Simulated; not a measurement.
Reaction (redistribution): `[F][Al]([F])[F]` + `NC([SiH3])S` → `[NH2][Al]([F])[F]` + `FC([SiH3])S`

Program: an electronic-structure code. Geometries: PBE0-D4/def2-TZVP. ΔE: electronic, gas phase. CCSD(T)/CBS is the MP2 limit (def2-TZVPP, def2-QZVPP) plus CCSD(T) − MP2 in def2-TZVPP, frozen cores. This one scheme is used for every species. DFT in def2-TZVPP. B3LYP here is the variant with VWN-RPA as its local correlation; programs differ in this. Each species was taken in one conformer, which may not be the lowest.

| level | ΔE (kcal/mol) |
| --- | --- |
| B3LYP-D4 | 20.6 |
| PBE | 19.4 |
| PBE0 | 20.8 |
| HF/CBS(def2) | 22.2 |

(1) What does CCSD(T)/CBS give? (An estimate is asked.)

Largest T1 diagnostic among the species: 0.013.

Results:

(1) Computed: +23.8 kcal/mol. The listed levels differ from it by -3.2, -4.4, -3.0, -1.6 kcal/mol.

The D4 term adds +1.1 kcal/mol with B3LYP and +0.6 kcal/mol with PBE0; it sums over pairs of atoms, weighted by their polarisabilities, and B3LYP, whose exchange is more repulsive, gets the larger term. From PBE to PBE0 (25 % exact exchange), in def2-TZVPP and without D4, ΔE moves by +1.4 kcal/mol.

CCSD(T)/CBS has its own doubt, a few kJ/mol and more with outer-core shells, so smaller differences from it don't rank the levels.

Wall-clock times of runs on species here (4 to 11 atoms): PBE0-D4/def2-TZVPP single point (4 runs), 0.35 to 4.5 s each; PBE0-D4/def2-TZVP vibrational analysis (2 runs), 30 s to 2.3 min each. They ran on 2 to 4 threads of various AMD EPYC and Arm Neoverse processors. The hosts were shared, and the program was a development build.
